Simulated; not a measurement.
Reactions of `CB([SiH3])S`.

Calculated with an electronic-structure code (gas phase, PBE0-D4/def2-TZVP geometries, no zero-point term in ΔE). CCSD(T)/CBS adds triple-zeta CCSD(T) − MP2 to the extrapolated MP2 energy (def2 sets, frozen cores). This one scheme is used for every species. DFT in def2-TZVPP. Elements past krypton have def2 core potentials. For Sn outer-core shells are correlated without core-valence functions, which leaves a few kJ/mol of doubt a bond. One conformer a species, not always the lowest.

```json
{"reaction": "`CB([SiH3])S` + `[NH2][Al]([NH2])[OH]` → `[NH2][Al]([NH2])[O][SiH3]` + `CBS`", "HF/CBS(def2) (kJ/mol)": "-167", "ωB97M-V (kJ/mol)": "-130"}
{"reaction": "`CB([SiH3])S` + `N=C([SiH3])S` → `N=C([SiH3])S[SiH3]` + `CBS`", "HF/CBS(def2) (kJ/mol)": "-69", "ωB97M-V (kJ/mol)": "-65"}
{"reaction": "`CB([SiH3])S` + `N[SiH2]F` → `F[SiH2]N[SiH3]` + `CBS`", "HF/CBS(def2) (kJ/mol)": "-88", "ωB97M-V (kJ/mol)": "-68"}
{"reaction": "`CB([SiH3])S` + `C=[N][AlH][SiH3]` → `C=[N][Al]([SiH3])[SiH3]` + `CBS`", "HF/CBS(def2) (kJ/mol)": "-30", "ωB97M-V (kJ/mol)": "-24"}
{"reaction": "`CB([SiH3])S` + `C[S][Sn][OH]` → `C[S][Sn][O][SiH3]` + `CBS`", "HF/CBS(def2) (kJ/mol)": "-155", "ωB97M-V (kJ/mol)": "-123"}
{"reaction": "`CB([SiH3])S` + `CS[SiH3]` → `CS[SiH2][SiH3]` + `CBS`", "HF/CBS(def2) (kJ/mol)": "-21", "ωB97M-V (kJ/mol)": "-17"}
```

**Question.** Give the CCSD(T)/CBS values in the same order. (Estimate.)

**Answer.** The calculation gave: -127, -63, -66, -26, -123, -18 kJ/mol.

Largest T1 diagnostic: 0.016, for `C[S][Sn][OH]`.

Wall-clock times of runs on species here (7 to 13 atoms): PBE0-D4/def2-TZVPP single point (14 runs), 1.2 to 8 s each on 2 to 4 threads, plus one NVIDIA H100 GPU for one of the runs; PBE0-D4/def2-TZVP vibrational analysis (11 runs), 39 s to 4.7 min each on 2 to 4 threads, plus one NVIDIA H100 GPU for one of the runs. They ran on various AMD EPYC, Arm Neoverse and Intel Xeon processors (where recorded). Some hosts and some GPUs were shared, so the times are rough. The program was a development build.
